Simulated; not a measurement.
Results of a calculation; reference values are marked as such.
Polarisability of the radon ion Rn2+, [Hg] 6p4, at imaginary frequency. Level of theory: scalar-relativistic Kohn-Sham, LDA (Slater exchange, Perdew-Wang correlation), spin-unpolarised, spherical densities, finite nucleus; Fermi nuclear charge, rms radius 5.6915 fm (a radial shooting solver on a logarithmic mesh with Libxc functionals). Response by self-consistent Sternheimer equations with the Hartree and adiabatic LDA kernel, the relativistic mass of each level held fixed and spin-orbit coupling left out.

| w (hartree) | alpha1(iw) (bohr^3) |
|---|---|
| 0.00266 | 15.49 |
| 0.0143 | 15.48 |
| 0.0360 | 15.44 |
| 0.0697 | 15.31 |
| 0.118 | 14.99 |
| 0.186 | 14.32 |
| 0.280 | 13.11 |
| 0.413 | 11.21 |
| 0.605 | 8.758 |
| 0.892 | 6.174 |
| 1.35 | 3.950 |
| 2.12 | 2.299 |
| 3.59 | 1.157 |
| 6.94 | 0.4389 |
| 17.5 | 0.1037 |

Static values: alpha1 = 15.49 bohr^3 (2.295 angstrom^3; uncoupled 25.52). C6 = 133.1, triple-dipole C9 = 1454 atomic units. One-pole (London) frequency 4 C6 / (3 alpha1^2) = 0.740 hartree, against 0.927 for minus the highest occupied eigenvalue.

Cost: the calculation behind this took 1.9 s of wall time on one thread (processor not recorded).
